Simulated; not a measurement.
Results of a calculation; reference values are marked as such.
Species: Pa2+. Configuration: [Rn] 5f1 6d2 (not the ground configuration).

Level of theory: Dirac Kohn-Sham, PBE, spin-unpolarised, spherical densities, point nucleus; open shells are shared between the two j in proportion to 2j + 1 (a radial shooting solver on a logarithmic mesh with Libxc functionals).

Energy parts (hartree):
| part | energy |
|---|---|
| total | -27301.2600 |
| kinetic | 33309.3182 |
| electron-nucleus | -70289.5447 |
| Hartree | 10147.5357 |
| exchange-correlation | -468.5693 |

Orbitals (lengths in bohr, moments of r in powers of bohr):
orbital      occ.  eigenvalue (hartree)   <1/r>  small-component weight
1s1/2           2             -4145.731   120.7                1.24e-01
2s1/2           2             -771.5097   30.41                2.93e-02
2p1/2           2             -743.4958   30.30                2.94e-02
2p3/2           4             -610.1857   22.50                2.49e-02
3s1/2           2             -194.4688   11.07                1.00e-02
3p1/2           2             -181.7856   10.96                9.97e-03
3p3/2           4             -151.1587   8.902                8.66e-03
3d3/2           4             -131.0780   8.805                8.56e-03
3d5/2           6             -124.8325   8.386                8.23e-03
4s1/2           2             -49.65236   4.739                3.62e-03
4p1/2           2             -43.96609   4.624                3.51e-03
4p3/2           4             -36.02673   3.916                3.01e-03
4d3/2           4             -26.97122   3.735                2.80e-03
4d5/2           6             -25.50766   3.588                2.68e-03
4f5/2           6             -13.62089   3.315                2.34e-03
4f7/2           8             -13.24360   3.260                2.29e-03
5s1/2           2             -11.42381   2.091                1.15e-03
5p1/2           2              -9.24062   1.978                1.05e-03
5p3/2           4              -7.39036   1.719                8.83e-04
5d3/2           4              -4.19986   1.496                6.96e-04
5d5/2           6              -3.92553   1.442                6.60e-04
6s1/2           2              -2.24763  0.8904                2.84e-04
6p1/2           2              -1.61118  0.7908                2.28e-04
6p3/2           4              -1.29397  0.6860                1.80e-04
5f5/2    0.428571              -0.67871  0.9195                2.90e-04
5f7/2    0.571429              -0.64938  0.8978                2.78e-04
6d3/2         0.8              -0.57237  0.4819                8.99e-05
6d5/2         1.2              -0.54576  0.4630                8.35e-05

The highest occupied level is 6d5/2 at -14.851 eV. The density falls to 0.001 e/bohr^3 at r = 4.25 bohr. Summed over all electrons, <r^2> = 65.78 bohr^2, which gives a Langevin (diamagnetic) susceptibility term of -52.1 x 10^-6 cm^3/mol.

Cost: the calculation behind this took 0.25 s on one thread (processor not recorded).
